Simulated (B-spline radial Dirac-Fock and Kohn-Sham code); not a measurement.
## M3 emission of Db⁶⁺

System: dubnium as Db⁶⁺, configuration [Rn] 5f13 (tabulated as the ground configuration, which this calculation does not bear out).

These are calculated numbers from a radial finite-basis atomic code; the model is independent-particle radiative and Coulomb Auger rates from relativistic LDA hole-state orbitals, with Dirac-Fock energies.

```csv
line,multipole,energy (eV),width (meV),share (%)
M3-M4,E1,713.4,0.212,0.0684
M3-M5,E1,1040.3,6.44,2.08
M3-N1,E1,3838.5,51.0,16.5
M3-N2,E2,4059.7,0.200,0.0645
M3-N3,E2,4561.0,0.175,0.0566
M3-N4,E1,4904.4,22.3,7.19
Mγ (M3-N5),E1,4990.6,160,51.8
M3-N6,E2,–,0.536,0.173
M3-N7,E2,–,3.20,1.03
M3-O1,E1,5621.6,13.9,4.50
M3-O2,E2,5717.2,0.0501,0.0162
M3-O3,E2,5850.6,0.0549,0.0177
M3-O4,E1,5991.7,5.65,1.83
M3-O5,E1,6011.5,42.0,13.6
M3-P1,E1,6112.4,3.12,1.01
M3-O6,E2,6173.4,0.0542,0.0175
M3-O7,E2,6177.0,0.331,0.107
```

The listed lines hold 100.0 % of the radiative rate. A dash stands for an energy that rests on an unreliable hole state. The radiative width is 0.310 eV in the length form and 0.309 eV in the velocity form; the two differ because the transition energies are not eigenvalue differences of the potential that gave the orbitals.
